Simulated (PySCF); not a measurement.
## Vibration and rotation of ThH

ROHF-CCSD(T) constants of ThH, doublet, about 0.1 electrons in the 5f shell (Mulliken) (basis Th ANO-RCC-VDZP, H ANO-RCC-VDZP; spin-free X2C with a Gaussian nucleus; PySCF 2.14; masses 232.0380 and 1.0078 u):

- ωe: 1543.6 cm⁻¹
- ωexe: 19.0 cm⁻¹
- Be: 4.1113 cm⁻¹
- αe: 0.0867 cm⁻¹
- De to Th (6d2 7s2) + H: 2.84 eV

Q: What force constant and bond length do these constants imply?

A: Reduced mass μred = 1.0035 u; k = 5.8918×10⁻⁷·μred·ωe² (u, cm⁻¹, mdyn/Å) = 1.41 mdyn/Å; Re = √(16.8576/(μred·Be)) (u, cm⁻¹, Å) = 2.021 Å.

Q: Estimate the centrifugal constant D from the Kratzer relation and find the Dunham coefficient a1.

A: D = 4Be³/ωe² = 0.000117 cm⁻¹; a1 = −1 − αeωe/(6Be²) = -2.32.

Correlated steps freeze 34 core orbitals. Correlated levels converge slowly with the basis: in double zeta they bind strong bonds too weakly, by up to about 1 eV, and carry superposition errors of some tenths. Spin–orbit coupling is left out, which matters for elements this heavy, above all for dissociation energies. The state is the lowest single determinant that the PBE0 search found; with open d or f shells the true ground state can be another one.
